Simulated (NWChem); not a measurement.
|  | SMILES | formula | geometry optimised at |
|---|---|---|---|
| A | C[O][Be][Br] | CH3BeBrO | PBE-D3(BJ)/def2-SVP |
| B | [Cl][Cd][SeH] | CdHSeCl | PBE0/def2-SVP |
| C | [NH2][Sn]([NH2])([F])[Cl] | SnN2H4ClF | PBE0/def2-SVP |
| D | C=CB(Cl)Br | C2H3BBrCl | PBE-D3(BJ)/def2-SVP |

**Question.** Rank by dipole moment, lowest first, as NWChem gives it at B3LYP/def2-SVP; def2 core potentials past Kr. Flexible species stand in one conformer each, which need not be the lowest.

**Answer.** B (1.45 D), D (1.81 D), C (2.11 D), A (2.45 D)
